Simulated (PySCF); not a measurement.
## Structure elucidation problem

Molecular formula: C₆H₈NOP. Simulated spectra:

¹H NMR (600 MHz, computed): δ 7.43 (m, 1H), 7.26 (m, 2H), 6.50 (m, 2H), 3.94 (s, 3H).

¹³C{¹H} NMR (computed): δ 184.0, 128.8, 116.7, 62.0.

Theoretical values (PySCF 2.14): GFN2-xTB geometry, NMR shieldings at PBE0/pcSseg-1/GIAO. Relativity neglected, one computed conformer, in vacuum, equivalent nuclei averaged.

Scale: ¹H and ¹³C against TMS (reference shieldings calculated alike).

Question: Which of these isomers gave the spectra?
A. COc1cnc(C)cp1
B. COc1nc(C)ccp1
C. CC(=O)c1pccn1C
D. CO/C=P\n1cccc1
E. CC(=O)c1cn(C)cp1
F. C[P@@H](=O)c1ccncc1

Answer: D. 

4 carbon signals for 6 carbons: some carbons are equivalent by symmetry or fast rotation. Carbon types of the structure: 5 × CH, 1 × CH3, which accounts for all hydrogens. δC 184.0: carbon double-bonded to a heavier main-group atom. δC 128.8: aromatic CH next to a ring nitrogen. δC 116.7: aromatic CH. δC 62.0: methyl carbon bonded to O; pulled downfield by the heteroatom. δH 7.26: hydrogen on an aromatic CH next to a ring nitrogen; the ring current deshields protons in the ring plane.

The others: COc1nc(C)ccp1 would give 6 carbon signals, not 4; COc1cnc(C)cp1 would give 6 carbon signals, not 4; CC(=O)c1cn(C)cp1 would give 6 carbon signals, not 4; CC(=O)c1pccn1C would give 6 carbon signals, not 4; C[P@@H](=O)c1ccncc1 has carbons computed at 155.8, 149.5, 128.3, 21.3, with a different DEPT pattern.

Splittings by ³¹P in the carbon and heteronuclear signals aren't shown, as no couplings were computed. Shifts are as computed. Against solution values, carbons near 30 ppm lie about +3 ppm off and those near 130 ppm about +5 ppm. Of 1211 compounds with measured shifts, 218 miss one by over three times the rms of a fit or turn the order of signals round; such compounds aren't used in these exercises. No couplings were computed; multiplicities are counted from neighbouring protons, with m where these are inequivalent, close in shift, in a saturated or five-membered ring or joined by F or P, and br s for small geminal =CH2 splittings.

Run times: 6 timed runs behind this (PBE0/pcSseg-1 NMR shielding; inputs of 17 atoms) needed 31 to 96 s of wall time each (median 72 s), on one thread of various Arm Neoverse processors (where recorded). Some hosts were shared, so the times are rough.
